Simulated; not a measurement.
The gradient vanishes at this geometry of C2H7BO (drawn as CB(C)O).

```xyz
11

C      1.0155    -0.2432     0.8741
B     -0.0860     0.3777    -0.0718
C     -1.0542    -0.5225    -0.9223
O     -0.2402     1.7345    -0.1928
H      1.4725     0.4663     1.5676
H      0.6159    -1.0789     1.4529
H      1.8170    -0.6622     0.2567
H     -1.5993     0.0393    -1.6805
H     -1.7891    -0.9854    -0.2549
H     -0.5232    -1.3482    -1.4015
H      0.3712     2.2226     0.3728
```
Charge 0, spin multiplicity 1.

Task: Minimum or saddle, according to frozen-core MP2/def2-TZVP, restricted?

Result: Minimum. Vibrational wavenumbers (cm⁻¹): 76, 83, 300, 389, 404, 605 (the lowest ones).
